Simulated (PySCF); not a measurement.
C3H10FInO, singlet, at a GFN2-xTB geometry (such geometries of metal compounds can be far from the true shape) (core potentials on In); DF-R2SCAN/def2-SV(P) run with PySCF.

Input for PySCF:
```python
from pyscf import gto, scf, dft

mol = gto.Mole()
mol.atom = '''
    In    0.02830107   -0.19628285    0.52414488
    F     0.68680342    1.73090189    0.28991546
    C     1.86490467   -1.42742422    0.79592799
    H     2.68642090   -0.73711574    0.96216744
    H     2.02968704   -1.99150077   -0.11721341
    H     1.76426367   -2.10289982    1.63994462
    C    -2.19296417   -0.07246587    0.73626136
    H    -2.45836673    0.97911478    0.67693397
    H    -2.50570152   -0.47998000    1.69323796
    H    -2.66260406   -0.62673383   -0.07141894
    C    -0.75293006    0.60476411   -2.74969319
    O     0.29832701    0.16316105   -1.90885382
    H    -1.41971982    1.29737220   -2.22900756
    H    -1.31669652   -0.27701581   -3.05294216
    H    -0.34400816    1.09283451   -3.63906307
    H     0.75806373    0.95113502   -1.57912318
'''
mol.basis = 'def2-sv(p)'
mol.ecp = {'In': 'def2-sv(p)'}
mol.verbose = 4
mol.max_memory = 1800
mol.build()

mf = dft.RKS(mol)
mf.xc = 'r2scan'
mf = mf.density_fit(auxbasis='def2-universal-jkfit')
mf.kernel()
```

What the program printed (banner, timings and long lists left out):

```
PySCF version 2.14.0

[INPUT] verbose = 4
[INPUT] num. atoms = 16
[INPUT] num. electrons = 66
[INPUT] charge = 0
[INPUT] spin (= nelec alpha-beta = 2S) = 0
[INPUT] symmetry False subgroup None
[INPUT] Mole.unit = angstrom
[INPUT] Symbol           X                Y                Z      unit          X                Y                Z       unit  Magmom
[...]
nuclear repulsion = 364.899922804277
number of shells = 60
number of NR pGTOs = 221
number of NR cGTOs = 116
basis = def2-sv(p)
ecp = {'In': 'def2-sv(p)'}

******** <class 'pyscf.df.df_jk.DFRKS'> ********
method = DFRKS
initial guess = minao
damping factor = 0
level_shift factor = 0
DIIS = <class 'pyscf.scf.diis.CDIIS'>
diis_start_cycle = 1
diis_space = 8
diis_damp = 0
SCF conv_tol = 1e-09
SCF conv_tol_grad = None
SCF max_cycles = 50
direct_scf = False
XC library pyscf.dft.libxc version 7.1.2
    S. Lehtola, C. Steigemann, M. J. T. Oliveira, and M. A. L. Marques,  SoftwareX 7, 1–5 (2018)
XC functionals = r2scan
    J. W. Furness, A. D. Kaplan, J. Ning, J. P. Perdew, and J. Sun,  J. Phys. Chem. Lett. 11, 8208–8215 (2020)
    J. W. Furness, A. D. Kaplan, J. Ning, J. P. Perdew, and J. Sun,  J. Phys. Chem. Lett. 11, 9248–9248 (2020)
    J. W. Furness, A. D. Kaplan, J. Ning, J. P. Perdew, and J. Sun,  J. Phys. Chem. Lett. 11, 8208–8215 (2020)
    J. W. Furness, A. D. Kaplan, J. Ning, J. P. Perdew, and J. Sun,  J. Phys. Chem. Lett. 11, 9248–9248 (2020)
radial grids:
    Treutler-Ahlrichs [JCP 102, 346 (1995); DOI:10.1063/1.469408] (M4) radial grids

becke partition: Becke, JCP 88, 2547 (1988); DOI:10.1063/1.454033
pruning grids: <function nwchem_prune>
grids dens level: 3
symmetrized grids: False
atomic radii adjust function: <function treutler_atomic_radii_adjust>
small_rho_cutoff = 0
Set gradient conv threshold to 3.16228e-05
Initial guess from minao.
tot grids = 190656
init E= -463.838559546311
[...]
cycle= 1 E= -484.05697683011  delta_E= -20.2  |g|= 2.21  |ddm|= 12.9
[...]
cycle= 2 E= -479.380326107038  delta_E= 4.68  |g|= 4.92  |ddm|= 17.5
[...]
cycle= 3 E= -485.154038953037  delta_E= -5.77  |g|= 0.486  |ddm|= 16.4
[...]
cycle= 4 E= -485.096535933021  delta_E= 0.0575  |g|= 0.762  |ddm|= 1.14
[...]
cycle= 5 E= -485.206327809386  delta_E= -0.11  |g|= 0.118  |ddm|= 0.731
[...]
cycle= 6 E= -485.209328888169  delta_E= -0.003  |g|= 0.0292  |ddm|= 0.129
[...]
cycle= 7 E= -485.209510756521  delta_E= -0.000182  |g|= 0.00842  |ddm|= 0.0331
[...]
cycle= 8 E= -485.209524334309  delta_E= -1.36e-05  |g|= 0.0048  |ddm|= 0.0132
[...]
cycle= 9 E= -485.209530891451  delta_E= -6.56e-06  |g|= 0.000686  |ddm|= 0.00548
[...]
cycle= 10 E= -485.209530979816  delta_E= -8.84e-08  |g|= 0.000344  |ddm|= 0.000884
[...]
cycle= 11 E= -485.209531006535  delta_E= -2.67e-08  |g|= 7.29e-05  |ddm|= 0.000375
[...]
cycle= 12 E= -485.209531007737  delta_E= -1.2e-09  |g|= 2.03e-05  |ddm|= 8.88e-05
[...]
cycle= 13 E= -485.2095310078  delta_E= -6.25e-11  |g|= 1.27e-05  |ddm|= 3.25e-05
[...]
Extra cycle  E= -485.209531007745  delta_E= 5.49e-11  |g|= 2.03e-05  |ddm|= 3.72e-05
converged SCF energy = -485.209531007745
```
